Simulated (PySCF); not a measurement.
# Ionisation energy of Bk⁶⁵⁺ by level of theory

Bk⁶⁵⁺ [Ar] 3d10 4s2 4p2 (3P) → Bk⁶⁶⁺ [Ar] 3d10 4s2 4p1 (2P), as a difference of total energies. Calculation: PySCF 2.14, in an even-tempered Gaussian basis (17 s from 11 bohr⁻², ratio 2.5; 14 p from 14 bohr⁻², ratio 2.5; 7 d from 25 bohr⁻², ratio 2.5; 4 f from 65 bohr⁻², ratio 2.7; 4 g from 97 bohr⁻², ratio 2.7); scalar relativity by spin-free X2C-1e. Correlated levels: outer shells: [Ne] frozen; virtual orbitals above 40 to 60 times the deepest correlated orbital energy dropped. The calculations carry no spin-orbit coupling.

```tsv
method	ionisation energy (eV)
UHF	4652.6
LDA	4655.1
PBE	4654.4
r2SCAN	4654.7
B2PLYP	4654.5
MP2 (outer shells)	4653.8
SCS-MP2 (outer shells)	4653.5
```

Estimate what r2SCANh gives.

4654.6 eV, closest to r2SCAN among the rows shown.

Estimate what PBE0 gives.

4654.3 eV, closest to PBE among the rows shown.

Spin-orbit coupling is strong in these open shells (close to jj coupling). The scalar numbers leave it out and a first-order estimate fails, so it can dominate the gap to the real levels.

Breit and QED terms and the two-electron picture change are absent.

For comparison: 4940 ± 30 eV (theoretical estimate listed by NIST; NIST Atomic Spectra Database, ionization energies).
